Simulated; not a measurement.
Reactions of `OC(F)[SiH](F)F`.

Program: an electronic-structure code. Geometries: PBE0-D4/def2-TZVP. ΔE: electronic, gas phase. CCSD(T)/CBS is the MP2 limit (def2-TZVPP, def2-QZVPP) plus CCSD(T) − MP2 in def2-TZVPP, frozen cores. This one scheme is used for every species, atoms too. Functionals use def2-TZVPP. B3LYP here is the variant with VWN-RPA as its local correlation; programs differ in this. Open shells (•) are unrestricted, without spin–orbit coupling. Spin–orbit coupling would lower the free atoms: a little for C, F, O, Si. One conformer a species, not always the lowest.

| reaction | B3LYP-D4 (eV) | B2PLYP (eV) | ωB97M-V (eV) | CCSD(T)/CBS(def2) (eV) |
| --- | --- | --- | --- | --- |
| `OC(F)[SiH](F)F` + `C=C[SiH2]S` → `C=C[SiH2]S[SiH](F)F` + `OCF` | -1.04 | -1.00 | -1.03 | -1.06 |
| `OC(F)[SiH](F)F` → `OC(F)F` + `F[SiH]` | 3.49 | 3.50 | 3.45 | 3.62 |
| `OC(F)[SiH](F)F` + H₂ → `OC[SiH](F)F` + H–F | -0.70 | -0.76 | -0.72 | -0.84 |
| `OC(F)[SiH](F)F` + H₂O → `O[SiH](F)F` + `OCF` | -1.55 | -1.63 | -1.55 | -1.56 |
| `OC(F)[SiH](F)F` → C• + 3 F• + 3 H• + O• + Si• | 36.70 | 36.53 | 37.06 | 37.13 |
| `OC(F)[SiH](F)F` → `CO[Si](F)(F)F` | -3.45 | -3.55 | -3.46 | -3.60 |
| `OC(F)[SiH](F)F` + NH₃ → `N[SiH](F)F` + `OCF` | -1.06 | -1.12 | -1.07 | -1.09 |

Largest T1 diagnostic: 0.015, for `F[SiH]`.

Wall times of runs on species here (2 to 13 atoms): PBE0-D4/def2-TZVPP single point (14 runs), 0.05 to 4.7 s each on 2 to 4 threads, plus one NVIDIA H100 GPU for one of the runs; PBE0-D4/def2-TZVP vibrational analysis (11 runs), 0.15 s to 3.6 min each on 2 to 4 threads. They ran on various AMD EPYC, Arm Neoverse and Intel Xeon processors (where recorded). Some hosts and some GPUs were shared, and the program was a development build.
